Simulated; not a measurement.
Results of a calculation; reference values are marked as such.
All-electron atom: Ce2+ in [Xe] 4f2. Code: a radial shooting solver on a logarithmic mesh with Libxc functionals. Model: Dirac Kohn-Sham, AM05, spin-unpolarised, spherical densities, finite nucleus; open shells fill j = l - 1/2 first; Fermi nuclear charge, rms radius 4.8771 fm.

Radial electron density D(r) = 4 pi r^2 rho(r):

```
   r/bohr * D(r) (the largest magnitude, 99.1, reaches the edge; | marks zero)
0.0008673 |*
 0.001166 | *
 0.001555 |  *
 0.002091 |    *
 0.002811 |       *
  0.00375 |           *
 0.005041 |                 *
 0.006778 |                        *
 0.009113 |                                *
  0.01215 |                                       *
  0.01634 |                                          *
  0.02197 |                                         *
   0.0293 |                                     *
   0.0394 |                                      *
  0.05297 |                                              *
  0.07065 |                                                      *
  0.09498 |                                                  *
   0.1277 |                                         *
   0.1717 |                                           *
    0.229 |                                              *
   0.3079 |                              *
   0.4139 |                 *
   0.5521 |                   *
   0.7422 |                *
   0.9979 |       *
    1.331 |    *
    1.789 |  *
    2.406 |*
    3.235 *
    4.314 *
      5.8 *
```

D(r) has 4 maxima, at r = 0.0173, 0.0759, 0.213, 0.598 bohr, and minima at 0.0333, 0.141, 0.434 bohr, inside which lie 2.01, 11.16, 29.01 electrons.

Timing: the calculation behind this took 0.21 s (wall time) on one thread (processor not recorded).
